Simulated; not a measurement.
Species: Pm2+. Configuration: [Xe] 4f5.

Method: Dirac Kohn-Sham, B86b exchange with PBE correlation, spin-unpolarised, spherical densities, point nucleus; open shells fill j = l - 1/2 first; computed with a radial shooting solver on a logarithmic mesh with Libxc functionals.

Energy parts (hartree):
| part | energy |
|---|---|
| total | -10027.4898 |
| kinetic | 10844.4121 |
| electron-nucleus | -24507.3387 |
| Hartree | 3865.7967 |
| exchange-correlation | -230.3598 |

Orbitals (lengths in bohr, moments of r in powers of bohr; r(max) is where P^2 peaks):
orbital  occ.  eigenvalue (hartree)   r(max)      <r^2>      <r^4>   <1/r>  small-component weight
1s1/2       2             -1653.664  0.01478  0.0007315  1.417e-06   67.45                5.13e-02
2s1/2       2             -269.1247  0.08394    0.01150  0.0002287   16.00                1.12e-02
2p1/2       2             -254.8601  0.06370   0.008389  0.0001427   15.97                1.13e-02
2p3/2       4             -234.2669  0.06924   0.009636  0.0001825   14.30                1.05e-02
3s1/2       2             -59.04848   0.2388    0.07743   0.009081   5.805                3.51e-03
3p1/2       2             -52.93710   0.2258    0.07254   0.008351   5.718                3.45e-03
3p3/2       4             -48.79610   0.2376    0.07981    0.01005   5.297                3.24e-03
3d3/2       4             -38.18415   0.1898    0.06447   0.007464   5.169                3.12e-03
3d5/2       6             -37.28687   0.1932    0.06652   0.007905   5.063                3.06e-03
4s1/2       2             -12.11817   0.5524     0.3970     0.2294   2.414                1.10e-03
4p1/2       2              -9.79393   0.5590     0.4211     0.2657   2.308                1.02e-03
4p3/2       4              -8.89128   0.5843     0.4613     0.3190   2.167                9.53e-04
4d3/2       4              -5.07152   0.5982     0.5414     0.4796   1.946                7.96e-04
4d5/2       6              -4.91121   0.6064     0.5577     0.5091   1.911                7.77e-04
5s1/2       2              -2.01836    1.292      2.331      8.046  0.9224                2.30e-04
5p1/2       2              -1.39757    1.415      2.975      13.62  0.8106                1.81e-04
5p3/2       4              -1.27648    1.489      3.309      16.87  0.7617                1.63e-04
4f5/2       5              -0.56208   0.6350      1.440      6.404   1.317                4.06e-04
4f7/2       0              -0.54474   0.6402      1.492      6.950   1.300                3.98e-04

The highest occupied level is 4f5/2 at -15.295 eV. For comparison, the ionisation energy in NIST's Atomic Spectra Database is 22.4 eV (semi-empirical). In exact Kohn-Sham theory the highest level is minus the ionisation energy, but local and semilocal functionals leave it too shallow, through self-interaction and a potential that decays too fast; potentials with the right tail come closer. The density falls to 0.001 e/bohr^3 at r = 3.56 bohr.

Run on one thread of a shared host, so times are rough (Arm Neoverse N1): 0.21 s of CPU time, 0.21 s wall, 14 iterations on 2541 mesh points.

Beside tabulated values, note that spin-unpolarised runs miss the spin-polarisation part of the exchange energy of open shells.
